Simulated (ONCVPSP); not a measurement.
Before and after: ONCV potential for Np (Z = 93)

Np (Z = 93), optimised norm-conserving Vanderbilt (ONCV), made with ONCVPSP 4.0.1 (PBEsol, scalar-relativistic). Core [Xe] 4f14, reference 5d10 5f4 6s2 6p6 6d1 7s2. Waves: 6s+7s: rc 2.50 bohr, ncon 4, nbas 9, qcut 4.4 1/bohr, 2 projectors; 6p: rc 1.95 bohr, ncon 4, nbas 7, qcut 4.3 1/bohr, 2 projectors, debl 3.3 Ha; 5d+6d: rc 1.70 bohr, ncon 4, nbas 8, qcut 8.9 1/bohr, 2 projectors; 5f: rc 1.80 bohr, ncon 3, nbas 8, qcut 10 1/bohr, 1 projector. Local part: polynomial inside 1.65 bohr (lpopt 5, dvloc0 6 Ha). Core correction: Teter function, fcfact 3.5, rcfact 1.15.

Change: p: rc 2.82.

Cutoffs: the cutoffs (Ha) at which the residual kinetic energy of the hardest occupied pseudo-wave falls to 1 and 0.1 mHa per electron; they do not see the model core or the augmentation charge, which bear on the density cutoff. Errors are all-electron minus pseudo energies relative to the spin-unpolarised reference configuration.

Question: What does the change do?

Answer: The potential gets neither clearly harder nor softer (37 Ha and 41 Ha → 37 Ha and 41 Ha); the f channel sets the loose cutoff, while the largest relative change is in p, which becomes softer; of the 3 tests that both files solve, the error grows in 1 and shrinks in 0 by more than 15 % and 0.3 meV (median size 13.5 → 13.2 meV); neither file shows a bound ghost.

| quantity | base | changed |
| --- | --- | --- |
| cutoff, loose | 37 Ha | 37 Ha |
| cutoff, tight | 41 Ha | 41 Ha |
| loose cutoff by channel | s 6.7 Ha, p 29 Ha, d 33 Ha, f 37 Ha | s 6.7 Ha, p 5.0 Ha, d 33 Ha, f 37 Ha |
| bound ghosts | none | none |
| GHOST(+) flags under 300 eV | s at 104.8 eV | s at 104.8 eV |
| tests with a reliable result | 3 of 4 | 3 of 4 |
| error for 5d10 5f4 6s2 6p6 6d1 7s1, meV [ΔE 6.86 eV] | -4.4 | -4.4 |
| error for 5d10 5f4 6s2 6p6 6d1 7s0, meV [ΔE 19.09 eV] | -14 | -13 |
| error for 5d10 5f3 6s2 6p6 6d1 7s2, meV [ΔE 9.63 eV] | +100 | +135 |
| s: phases at 2.54 bohr within 0.05 rad from the reference energy up to (Ha; the scan ends near 5) | 3.4 | 3.4 |
| d: phases at 1.73 bohr within 0.05 rad from the reference energy up to (Ha; the scan ends near 5) | to the end of the scan | to the end of the scan |
| f: phases at 1.83 bohr within 0.05 rad from the reference energy up to (Ha; the scan ends near 5) | 1.2 | 1.2 |
| rms error of d²Exc/dni dnj with the model core, mHa | 2.46 | 2.49 |

The phases are scanned on a grid, which can step over a narrow ghost, so a range of agreement may be shorter than given.

Of two timed runs behind this, the shorter took 9.1 s of wall time and the longer 10 s, on one thread (processor not recorded).
